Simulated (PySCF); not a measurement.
These are TPSSh-D3(BJ)/def2-TZVP // PBE-D3(BJ)/def2-SVP (PySCF) values and carry that method's errors. All species are isolated molecules in the gas phase. 

Reference species: [Mo(Cl)6] (neutral, multiplicity 1).

```yaml
HOMO: -8.49 eV
coordination_number: 6
charge on the central atom (Mulliken): 0.78 e
LUMO: -6.22 eV
```

Changed species: [Mo(Cl)2(CH3)4] (4 of 6 Cl replaced by CH3; the reference has 0 of 6 Cl replaced by CH3).

Question: Give the shifts of the HOMO, coordination number, charge on the central atom (Mulliken) and LUMO.

Answer: the HOMO rises by 1.75 eV, to -6.74 eV; the coordination number is nearly the same; the charge on the central atom (Mulliken) drops by 0.14 e, to 0.64 e; the LUMO increases by 1.77 eV, to -4.45 eV.
